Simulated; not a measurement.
Intended: C4H5 (SMILES C=C1[CH]C1), doublet, at a GFN2-xTB geometry, CAM-B3LYP/def2-SVP.

The input:
Input:
```yaml
crystal:
  periodic: [true, true, true]
  atoms:
    - {symbol: C, position_ang: [-0.00487805, -0.07714410, 0.26394931]}
    - {symbol: C, position_ang: [0.19855614, -0.71836459, -0.91636831]}
    - {symbol: C, position_ang: [-0.06383047, 0.73604089, -0.99191477]}
    - {symbol: C, position_ang: [-0.10307189, -0.06938417, 1.60220965]}
    - {symbol: H, position_ang: [0.40079764, -1.59828163, -1.47223199]}
    - {symbol: H, position_ang: [0.74883323, 1.41662743, -1.23105220]}
    - {symbol: H, position_ang: [-1.02322444, 1.09027825, -1.35918325]}
    - {symbol: H, position_ang: [0.02216024, -0.97349051, 2.17299880]}
    - {symbol: H, position_ang: [-0.30922107, 0.83797828, 2.14221335]}
basis:
  gaussian:
    orbitals: def2-SVP
hamiltonian:
  xc: cam_b3lyp
magnetization: {spin_polarized: true, initial_magnetization: 1}
```

What the program printed (banner, timings and long lists left out):

```
Error: YAML parse error: error: line 2 column 3: crystal: missing field `lattice` (a structure is typed as `lattice` and `atoms`, a molecule's as `atoms` in Å alone, or read from a run's directory, `checkpoint`)
 --> <input>:2:3
  |
1 | crystal:
2 |   periodic: [true, true, true]
  |   ^ crystal: missing field `lattice` (a structure is typed as `lattice` and `atoms`, a molecule's as `atoms` in Å alone, or read from a run's directory, `checkpoint`)
3 |   atoms:
4 |     - {symbol: C, position_ang: [-0.00487805, -0.07714410, 0.263949…
  |
```

Question: Diagnose this run.

Answer: periodic was left true beside a Gaussian basis. The program stops before any SCF cycle: `Error: YAML parse error: error: line 2 column 3: crystal: missing field 'lattice' (a structure is typed as 'lattice' and 'atoms', a molecule's as 'atoms' in Å alone, or read from a run's directory, 'checkpoint')`. Mend: periodic: [false, false, false].
```diff
 crystal:
-  periodic: [true, true, true]
+  periodic: [false, false, false]
   atoms:
```
The mended run converges to -155.08869 Eh.
